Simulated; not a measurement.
Reactions of C₄H₇B (`CC1=C(C)B1`).

Program: an electronic-structure code. Geometries: PBE0-D4/def2-TZVP. ΔE: electronic, gas phase. CCSD(T)/CBS adds triple-zeta CCSD(T) − MP2 to the extrapolated MP2 energy (def2 sets, frozen cores). This one scheme is used for every species, atoms too. DFT in def2-TZVPP. No spin–orbit coupling; open shells (•) take unrestricted orbitals. Spin–orbit coupling would lower the free atoms: a little for B, C. For Ga outer-core shells are correlated without core-valence functions, so the limit isn't a true one: a few kJ/mol of doubt a bond, and 10 to 20 or more in all where bonds break to atoms. Scalar relativity is left out up to krypton. One conformer a species, not always the lowest.

```csv
reaction,HF/CBS(def2) (eV),B2PLYP (eV),ωB97M-V (eV)
`CC1=C(C)B1` + `F[SiH]([SiH3])S` → `C[Si](F)([SiH3])S` + `CC1=CB1`,-0.27,-0.31,-0.37
`CC1=C(C)B1` → `C=C1CB1C`,0.98,0.77,0.80
`CC1=C(C)B1` + `CC(C)C(C)(C)C` → `CC(C)(C)C(C)(C)C` + `CC1=CB1`,0.42,0.32,0.21
`CC1=C(C)B1` → `BC(C)=C=C`,0.75,0.71,0.82
`CC1=C(C)B1` + `[OH][Ga]([OH])[Cl]` → `C[O][Ga]([OH])[Cl]` + `CC1=CB1`,0.73,0.81,0.81
`CC1=C(C)B1` + H₂ → `CC1=CB1` + CH₄,-0.69,-0.55,-0.52
`CC1=C(C)B1` → `C=CBC=C`,-0.10,-0.01,0.13
`CC1=C(C)B1` → `C#CB(C)C`,-0.18,-0.25,-0.12
`CC1=C(C)B1` → `CC1=CB1` + `[CH2]` (triplet),3.19,4.63,4.74
`CC1=C(C)B1` → B• + 4 C• + 7 H•,39.60,51.55,52.13
```

Question: Give the CCSD(T)/CBS values in the same order. (An estimate is asked.)

Answer: the program gave: -0.35, 0.77, 0.20, 0.74, 0.83, -0.51, -0.03, -0.27, 4.71, 51.64 eV.

Largest T1 diagnostic: 0.014, for B•.

Wall times of runs on species here (2 to 26 atoms): PBE0-D4/def2-TZVPP single point (15 runs), 0.05 to 4.4 s each on 2 to 6 threads, plus one NVIDIA H100 GPU for 2 of the runs; PBE0-D4/def2-TZVP vibrational analysis (8 runs), 0.15 s to 3.7 min each on 2 to 4 threads. They ran on various AMD EPYC, Arm Neoverse and Intel Xeon processors (where recorded). Some hosts and some GPUs were shared, so the times are rough. The program was a development build.
